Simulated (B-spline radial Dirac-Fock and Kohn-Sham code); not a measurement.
# Electron momentum distribution of Lr⁴²⁺: Compton profiles

System: Lr⁴²⁺, configuration [Kr] 4d10 4f14 5s1.

Input file task.json (cfg lists n, l and occupation; rrms is the nuclear radius in fm):

```json
{"items": [{
  "Z": 103,
  "q": 42,
  "cfg": [[1, 0, 2], [2, 0, 2], [2, 1, 6], [3, 0, 2], [3, 1, 6], [3, 2, 10], [4, 0, 2], [4, 1, 6], [4, 2, 10], [4, 3, 14], [5, 0, 1]],
  "A": 266,
  "rrms": 5.9465,
  "do": ["scatter"],
  "s": [0.0, 0.05, 0.1, 0.15, 0.2, 0.25, 0.3, 0.35, 0.4, 0.45, 0.5, 0.6, 0.7, 0.8, 0.9, 1.0, 1.1, 1.2, 1.4, 1.6, 1.8, 2.0, 2.5, 3.0, 3.5, 4.0, 5.0, 6.0],
  "pz": [0, 0.1, 0.14, 0.2, 0.28, 0.39, 0.56, 0.78, 1.1, 1.6, 2.2, 3.1, 4.3, 6.1, 8.6, 12.0, 17.0, 24.0, 34.0, 48.0, 67.0],
  "hv_scatter": [2000, 5000, 17479.3, 20000, 30000, 200000, 500000, 1000000]
}]}
```

Launch: `python xray_run.py task.json out`

Level of theory: the impulse approximation on configuration-average Dirac-Fock orbitals; a radial B-spline solver. pz is in atomic units of momentum; subshell profiles are per electron, for a selection of subshells; open shells are spread over both j values by their weights.

```
  pz  J total  J 1s1/2   J 3p1/2   J 4s1/2   J 5s1/2
   0    2.353  0.00613    0.0283    0.0931     0.155
0.39    2.347  0.00613    0.0283    0.0924     0.152
0.56    2.342  0.00613    0.0283    0.0917     0.148
0.78    2.333  0.00613    0.0283    0.0904     0.141
 1.1    2.314  0.00613    0.0283    0.0879     0.129
 1.6    2.276  0.00613    0.0283    0.0824     0.106
 2.2    2.222  0.00613    0.0283    0.0739    0.0763
 3.1    2.134  0.00612    0.0282    0.0590    0.0424
 4.3    2.011  0.00611    0.0280    0.0395    0.0249
 6.1    1.779  0.00609    0.0273    0.0192    0.0228
 8.6    1.370  0.00604    0.0251    0.0107    0.0104
  12   0.8926  0.00596    0.0200   0.00992   0.00368
  17   0.4963  0.00580    0.0112   0.00412   0.00235
  24   0.2490  0.00549   0.00346   0.00109  0.000423
  34   0.1124  0.00495   0.00105  0.000856  0.000315
  48  0.04645  0.00409  0.000945  0.000202  7.84e-05
  67  0.01880  0.00298  0.000534  3.46e-05  1.22e-05
```

J(0) = 2.353. The 4f7/2 subshell gives the largest part, 13 %.

Mean momentum ⟨p⟩ by subshell (a.u.): 1s1/2 142, 2s1/2 50.1, 2p1/2 64.2, 2p3/2 47.3, 3s1/2 24.2, 3p1/2 28.7, 3p3/2 23.7, 3d3/2 28.4, 3d5/2 27.1, 4s1/2 13.2, 4p1/2 14.9, 4p3/2 13.0, 4d3/2 14.7, 4d5/2 14.2, 4f5/2 15.8, 4f7/2 15.5, 5s1/2 8.12.

Values without a named source are computed, but for edge energies of neutral atoms, which are taken from tables.
